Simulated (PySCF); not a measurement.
Which level of theory gave which numbers?

Species: C₆H₄BrF.
SMILES: `FC1=CC=CC=C1Br`

The closed-shell ground state was solved 4 times with PySCF (density fitting, gas phase), always in the pcSseg-2 basis (371 functions), with these functionals: B97-2, KT3, PBE0 and wB97X-D. Geometry: PBE0-D3(BJ)/def2-TZVP; no solvent, vibrations or thermal averaging. The calculation is non-relativistic and has no spin–orbit coupling, an omission that weighs most on bromine.

```
row  total energy (Eh)  HOMO (eV)  LUMO (eV)  dipole (D)
  P         -2904.5400      -7.22      -0.88        2.48
  Q         -2905.1559      -8.95       0.86        2.52
  R         -2919.3732      -6.18      -1.67        2.29
  S         -2905.7726      -6.97      -0.90        2.47
```

Question: Which functional belongs to which row?

Answer: P = PBE0, Q = wB97X-D, R = KT3, S = B97-2. By rising HOMO–LUMO gap: KT3 (GGA) 4.51 eV; B97-2 (global hybrid, 21 % exact exchange) 6.07 eV; PBE0 (global hybrid, 25 % exact exchange) 6.34 eV; wB97X-D (range-separated hybrid) 9.81 eV. Total energies of different functionals aren't bounds to one another; each is stationary for its own functional.

Note: wB97X-D ran without an empirical dispersion term, which enters the total energy and its gradient alone.

Wall-clock times with 12 atoms in the input: B97-2/pcSseg-2 NMR shielding, 2 min; KT3/pcSseg-2 NMR shielding, 2.1 min; PBE0/pcSseg-2 NMR shielding, 2.3 min; wB97X-D/pcSseg-2 NMR shielding, 2.6 min. They ran on 2 threads of AMD EPYC. The times give a sense of scale, and aren't a controlled comparison. The hosts were shared with other jobs.
